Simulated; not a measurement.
Values are calculated unless marked as measured or tabulated.
All-electron atom: Ag III in [Ar] 3d10 4s2 4p5.75 4d9 5s0.25 (fractional occupations, a model configuration).

Level of theory: Dirac Kohn-Sham, PBE, spin-unpolarised, spherical densities, finite nucleus; open shells fill j = l - 1/2 first; Fermi nuclear charge, rms radius 4.5454 fm (a radial shooting solver on a logarithmic mesh with Libxc functionals).

Energy parts (eV):
| part | energy |
|---|---|
| total | -144642.108 |
| kinetic | 151369.493 |
| electron-nucleus | -349705.963 |
| Hartree | 57739.935 |
| exchange-correlation | -4045.572 |

Orbitals (lengths in bohr, moments of r in powers of bohr; <r^-3> diverges for s and p1/2):
orbital  occ.  eigenvalue (eV)  <r^-3>  small-component weight
1s1/2       2        -25339.33       -                2.96e-02
2s1/2       2        -3751.016       -                6.21e-03
2p1/2       2        -3487.597       -                6.22e-03
2p3/2       4        -3312.263    3495                5.97e-03
3s1/2       2        -707.8577       -                1.75e-03
3p1/2       2        -603.0556       -                1.69e-03
3p3/2       4        -572.1093   627.3                1.62e-03
3d3/2       4        -386.5840   96.37                1.51e-03
3d5/2       6        -380.3519   90.71                1.49e-03
4s1/2       2        -119.1153       -                4.45e-04
4p1/2       2         -85.9985       -                3.88e-04
4p3/2    3.75         -80.8358   104.6                3.69e-04
4d3/2       4         -30.4855   10.03                2.32e-04
4d5/2       5         -29.8549   9.335                2.27e-04
5s1/2    0.25         -21.2765       -                6.52e-05
5p1/2       0         -15.0474       -                4.56e-05
5p3/2       0         -14.5885   9.358                4.36e-05

The highest occupied level is 5s1/2 at -21.276 eV. The electron density at the nucleus is 1.457e+05 e/bohr^3. The density falls to 0.001 e/bohr^3 at r = 3.42 bohr.

Timing: the calculation behind this needed 0.12 s of wall time on one thread (processor not recorded).
